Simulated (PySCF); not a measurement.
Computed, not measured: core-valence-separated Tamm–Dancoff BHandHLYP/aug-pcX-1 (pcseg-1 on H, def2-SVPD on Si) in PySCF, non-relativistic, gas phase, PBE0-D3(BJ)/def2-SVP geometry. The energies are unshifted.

Main lines of an unknown, eV (oscillator strength): C K: 285.3 (0.013), 285.3 (0.009), 285.6 (0.011), 285.8 (0.028), 286.0 (0.026); O K: 532.0 (0.005), 533.5 (0.023), 533.8 (0.009), 533.8 (0.008), 534.0 (0.006). Listed: the first five lines at most of each edge with a tenth or more of its strongest line's intensity; roots within 0.03 eV on the same or equivalent atoms are summed. Only the lowest roots were sought, and the top ones are left out.

Task: Which candidate gives them?
A. `CC[Si@@H](C)O[SiH2][SiH3]`
B. `CC[C@H]([SiH3])[SiH2]O[SiH3]`
C. `O([Si@H](O)C)CC`
D. `CCC[SiH2]O[SiH2][SiH3]`

Result: D. 

- `CCC[SiH2]O[SiH2][SiH3]`: C K: 285.3 (0.013), 285.3 (0.009), 285.6 (0.011), 285.8 (0.028), 286.0 (0.026); O K: 532.0 (0.005), 533.5 (0.023), 533.8 (0.009), 533.8 (0.008), 534.0 (0.006). First C line listed at 285.3 eV, hole on the sp3 carbon bound to silicon; first O line listed at 532.0 eV, hole on the siloxane oxygen.
- `CC[Si@@H](C)O[SiH2][SiH3]`: C K: 285.0 (0.004), 285.2 (0.012), 285.4 (0.005), 285.7 (0.027), 285.8 (0.029); O K: 532.1 (0.005), 533.6 (0.014), 533.7 (0.014), 533.8 (0.007), 534.0 (0.016). First C line listed at 285.0 eV, hole on the Si-methyl carbon; first O line listed at 532.1 eV, hole on the siloxane oxygen.
- `CC[C@H]([SiH3])[SiH2]O[SiH3]`: C K: 285.1 (0.016), 285.3 (0.008), 285.7 (0.011), 285.8 (0.029), 286.1 (0.028); O K: 533.6 (0.017), 533.8 (0.016), 533.9 (0.018), 534.1 (0.005). First C line listed at 285.1 eV, hole on the sp3 carbon bound to silicon; first O line listed at 533.6 eV, hole on the siloxane oxygen.
- `CCO[Si@@H](C)O`: C K: 285.1 (0.005), 285.4 (0.010), 285.8 (0.028), 285.9 (0.031), 286.0 (0.025); O K: 531.9 (0.018), 533.5 (0.019), 533.8 (0.006), 534.0 (0.018), 534.1 (0.006). First C line listed at 285.1 eV, hole on the Si-methyl carbon; first O line listed at 531.9 eV, hole on the silanol oxygen.

One conformer each; other structures than these candidates weren't tested.

The values belong to the conformer `[CH3:1][CH2:2][CH2:3][SiH2:4][O:5][SiH2:6][SiH3:7]`: C1–C2–C3–Si4 62°, C2–C3–Si4–O5 168°, C3–Si4–O5–Si6 0°, Si4–O5–Si6–Si7 -51°.

Timing: 4 timed runs behind this (inputs of 16 to 21 atoms) took 22 to 62 s of wall time each, on one thread of Arm Neoverse V1 or Intel Xeon at 2.7 GHz (where recorded). Some hosts were shared with other jobs, which can slow a run.
